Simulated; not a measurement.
Values are calculated unless marked as measured or tabulated.
Md III, configuration [Xe] 4f14 5d10 5f13 6s1.75 6p6 7p0.25 (fractional occupations, a model configuration).

Code: a radial shooting solver on a logarithmic mesh with Libxc functionals. Model: Dirac Kohn-Sham, LDA (Slater exchange, VWN5 correlation), spin-unpolarised, spherical densities, finite nucleus; open shells fill j = l - 1/2 first; Fermi nuclear charge, rms radius 5.89 fm (estimated from 0.836 A^(1/3) + 0.57 fm).

Energy parts (eV):
total: -973966.32
kinetic: 1262055.42
electron-nucleus: -2578048.02
Hartree: 357106.15
exchange-correlation: -15079.87

Orbitals (lengths in bohr, moments of r in powers of bohr; <r^-3> diverges for s and p1/2; r(max) is where P^2 peaks):
orbital  occ.  eigenvalue (eV)  <r^-3>    r(max)      <r^2>       <r^4>
1s1/2       2        -145677.1       -  0.006785  0.0001992   1.176e-07
2s1/2       2        -28238.32       -   0.04186   0.002885  0.00001513
2p1/2       2        -27373.69       -   0.02892   0.001935   8.334e-06
2p3/2       4        -21221.82   49850   0.03910   0.003089  0.00001882
3s1/2       2        -7343.042       -    0.1189    0.01876   0.0005378
3p1/2       2        -6935.383       -    0.1092    0.01664   0.0004456
3p3/2       4        -5483.836   12890    0.1292    0.02265   0.0008038
3d3/2       4        -4838.922    2317   0.09853    0.01679   0.0004958
3d5/2       6        -4561.981    1678    0.1037    0.01836   0.0005826
4s1/2       2        -1976.928       -    0.2635    0.08542     0.01044
4p1/2       2        -1785.632       -    0.2583    0.08400     0.01033
4p3/2       4        -1389.589    3579    0.2961     0.1096     0.01741
4d3/2       4        -1086.702   616.7    0.2825     0.1063     0.01729
4d5/2       6        -1016.781   432.8    0.2928     0.1141     0.01981
4f5/2       6        -617.1924   112.9    0.2435     0.1025     0.01817
4f7/2       8        -597.6481   104.2    0.2480     0.1061     0.01938
5s1/2       2        -467.8815       -    0.5342     0.3466      0.1678
5p1/2       2        -387.9291       -    0.5441     0.3679      0.1923
5p3/2       4        -283.8411   933.4    0.6191     0.4815      0.3303
5d3/2       4        -166.7082   138.3    0.6537     0.5796      0.5048
5d5/2       6        -151.3896   94.86    0.6772     0.6265      0.5917
5f5/2       6         -23.2624   13.28    0.7976      1.363       4.067
5f7/2       7         -21.0887   11.76    0.8152      1.479       4.930
6s1/2    1.75         -78.3112       -     1.120      1.691       4.139
6p1/2       2         -54.3802       -     1.210      2.103       6.637
6p3/2       4         -38.4688   130.8     1.434      3.051       14.15
6d3/2       0         -14.7353   8.308     1.992      7.183       88.20
6d5/2       0         -13.8526   5.353     2.111      8.004       108.8
6f5/2       0          -4.4300  0.1255     5.780      49.47        3765
6f7/2       0          -4.4086  0.1326     5.828      50.19        3863
7s1/2       0         -16.8681       -     2.795      10.96       174.4
7p1/2    0.25         -12.2810       -     3.316      15.62       357.5
7p3/2       0         -10.3824   17.14     3.915      20.89       627.3

The highest occupied level is 7p1/2 at -12.281 eV. The configuration is held as typed, so some empty levels lie below it. The density falls to 0.001 e/bohr^3 at r = 3.69 bohr. Summed over all electrons, <r^2> = 54.95 bohr^2, which gives a Langevin (diamagnetic) susceptibility term of -43.5 x 10^-6 cm^3/mol.

Cost: the run behind this took 0.25 s (wall time) on one thread (processor not recorded).
